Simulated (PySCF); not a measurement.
Compound: Ga(NMe2Et)H3, C4H14GaN.
Bonds: Ga1–N2, N2–C3, N2–C4, N2–C5, C5–C6. Hydrogens: H18, H19, H20 on Ga1; H7, H8, H9 on C3; H10, H11, H12 on C4; H13, H14 on C5; H15, H16, H17 on C6.

Method: PySCF 2.14.0, PBE0-D3(BJ)/def2-SVP geometry optimisation, gas phase; density fitting, grid level 1; the optimiser is geomeTRIC in internal coordinates, started from a GFN2-xTB structure with every atom displaced at random (about 0.03 Å).

Step 2: E = -58219.7771 eV
```
atom  x, y, z in Å  |  force x, y, z in eV/Å
Ga1     0.4224   -0.0874   -2.0038   -0.196   0.137  -0.110
N2      0.4033   -0.0707    0.1444    0.177   0.091   0.068
C3      1.4606   -0.9971    0.5543   -0.015  -0.142   0.073
C4      0.7353    1.2862    0.5941   -0.112  -0.121  -0.017
C5     -0.8810   -0.5314    0.7036   -0.116  -0.020  -0.088
C6     -2.0981    0.2397    0.2354    0.061  -0.008  -0.050
H7      1.5055   -1.0822    1.6559   -0.028  -0.008  -0.005
H8      2.4302   -0.6422    0.1877    0.036   0.014  -0.064
H9      1.2659   -1.9920    0.1230    0.028   0.081   0.049
H10    -0.0614    1.9765    0.2999    0.003   0.080  -0.081
H11     0.8363    1.3154    1.6940    0.096   0.014   0.010
H12     1.6725    1.6073    0.1165   -0.040   0.004   0.076
H13    -0.9885   -1.5907    0.4206    0.033   0.049  -0.014
H14    -0.8108   -0.4933    1.8073    0.021  -0.048   0.054
H15    -2.9996   -0.2643    0.6094   -0.048   0.020   0.015
H16    -2.1516    0.2739   -0.8636   -0.019  -0.020   0.064
H17    -2.1113    1.2723    0.6125   -0.025   0.009  -0.004
H18     1.9897    0.0180   -2.2170   -0.015  -0.085   0.018
H19    -0.4036    1.2297   -2.3382    0.040  -0.016   0.010
H20    -0.3533   -1.4536   -2.2368    0.122  -0.031  -0.001
```

Step 3: E = -58219.7878 eV
```
atom  x, y, z in Å  |  force x, y, z in eV/Å
Ga1     0.4170   -0.0805   -2.0179   -0.036   0.023   0.005
N2      0.4053   -0.0683    0.1426   -0.001   0.029   0.060
C3      1.4612   -0.9972    0.5606   -0.071   0.009  -0.073
C4      0.7312    1.2868    0.5918    0.051   0.028  -0.023
C5     -0.8846   -0.5338    0.6963    0.056  -0.066  -0.005
C6     -2.1038    0.2424    0.2479   -0.012   0.028   0.003
H7      1.4963   -1.0778    1.6619    0.026   0.005   0.014
H8      2.4295   -0.6438    0.1832   -0.004  -0.023   0.019
H9      1.2618   -1.9906    0.1326    0.024   0.025   0.026
H10    -0.0517    1.9884    0.2795    0.005  -0.009   0.004
H11     0.8433    1.3241    1.6913   -0.032   0.002   0.000
H12     1.6761    1.6065    0.1282   -0.034  -0.025   0.012
H13    -0.9863   -1.5882    0.3956   -0.010   0.031  -0.026
H14    -0.8059   -0.5211    1.8018   -0.014  -0.013  -0.001
H15    -3.0069   -0.2589    0.6258    0.012  -0.002   0.006
H16    -2.1720    0.2861   -0.8483   -0.004  -0.011  -0.001
H17    -2.1172    1.2716    0.6354    0.012   0.005  -0.014
H18     1.9903    0.0075   -2.2053   -0.022  -0.032  -0.009
H19    -0.4055    1.2304   -2.3581    0.004   0.009   0.007
H20    -0.3158   -1.4694   -2.2457    0.050  -0.014  -0.007
```

Task: Estimate the geometry and energy of step 4. (The exact step hangs on the optimiser's Hessian estimate; all steps are aligned on step 3, rigid shifts and turns removed.)

Result: E = -58219.7901 eV, largest force 0.072 eV/Å
```
atom  x, y, z in Å  |  force x, y, z in eV/Å
Ga1     0.4122   -0.0809   -2.0196    0.001   0.001   0.017
N2      0.4052   -0.0686    0.1436   -0.012  -0.018   0.040
C3      1.4618   -0.9957    0.5623   -0.048   0.032  -0.039
C4      0.7266    1.2867    0.5924    0.061   0.036  -0.012
C5     -0.8848   -0.5383    0.6926    0.047  -0.023  -0.002
C6     -2.0992    0.2487    0.2514   -0.040   0.018   0.018
H7      1.5007   -1.0722    1.6640    0.019   0.007   0.007
H8      2.4294   -0.6450    0.1821    0.011  -0.005   0.010
H9      1.2647   -1.9906    0.1398   -0.002  -0.004   0.006
H10    -0.0532    1.9878    0.2716   -0.001  -0.006   0.010
H11     0.8324    1.3276    1.6923   -0.040  -0.001   0.001
H12     1.6739    1.6048    0.1348   -0.008  -0.015   0.000
H13    -0.9909   -1.5876    0.3786   -0.004   0.009  -0.026
H14    -0.8082   -0.5387    1.7985   -0.006  -0.009  -0.006
H15    -3.0042   -0.2483    0.6301    0.006   0.001   0.005
H16    -2.1709    0.2972   -0.8442   -0.003  -0.007  -0.007
H17    -2.1043    1.2764    0.6432    0.009  -0.002  -0.013
H18     1.9845    0.0058   -2.2086   -0.004  -0.007  -0.009
H19    -0.4162    1.2259   -2.3582    0.001   0.004   0.005
H20    -0.2970   -1.4810   -2.2474    0.014  -0.010  -0.003
```

The energy changes by -0.0023 eV. The first-order estimate −F·Δx gives -0.0032 eV and the mean of the old and new forces, exact on a quadratic surface, -0.0023 eV. The step makes an angle of 72° with the force vector and moves no atom by more than 0.022 Å.

What follows is the cost of the whole optimisation. Hardware: one thread, Intel Xeon at 2.50 GHz (x86_64), shared host with 64 logical CPUs at a one-minute load of 61. Cost: 5.6 min of wall time, 0.74 GiB resident at most.
